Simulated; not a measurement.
Reaction (ligand exchange at the Si–C bond): `CC[SiH2]C` + `BNC` → `BN(C)[SiH2]C` + `CC`

Computed with an electronic-structure code on PBE0-D4/def2-TZVP structures; ΔE is electronic, products minus reactants. CCSD(T)/CBS is the MP2 limit (def2-TZVPP, def2-QZVPP) plus CCSD(T) − MP2 in def2-TZVPP, frozen cores. This one scheme is used for every species. One conformer a species, not always the lowest.

| species | CCSD(T)/CBS(def2) energy (Eh) |
| --- | --- |
| `CC[SiH2]C` | -409.27248 |
| `BNC` | -121.18426 |
| `BN(C)[SiH2]C` | -450.75646 |
| `CC` | -79.71954 |

Q: Work out ΔE.

A: ΔE = (-450.75646) + (-79.71954) − (-409.27248) − (-121.18426) = -0.01926 Eh = -0.52 eV.

Largest T1 diagnostic among the species: 0.012.

At CCSD(T), def2-SVP lies +0.04 eV from the extrapolated value and def2-TZVPP −0.00 eV. From BLYP to BHLYP (50 % exact exchange), in def2-TZVPP and without D4, ΔE moves by −0.07 eV. The D4 term adds −0.04 eV with B3LYP and −0.02 eV with PBE0; it sums over pairs of atoms, weighted by their polarisabilities, and B3LYP, whose exchange is more repulsive, gets the larger term.

B3LYP here is the variant with VWN-RPA as its local correlation; programs differ in this.

Wall times of runs on species here (8 to 15 atoms): PBE0-D4/def2-TZVPP single point (4 runs), 0.65 to 3.3 s each on 2 to 4 threads; CCSD(T)/def2-QZVPP single point, 4.8 min on 2 threads. They ran on Arm Neoverse V2 or Intel Xeon Platinum 8488C (where recorded). Some hosts were shared, so the times are rough. The program was a development build.
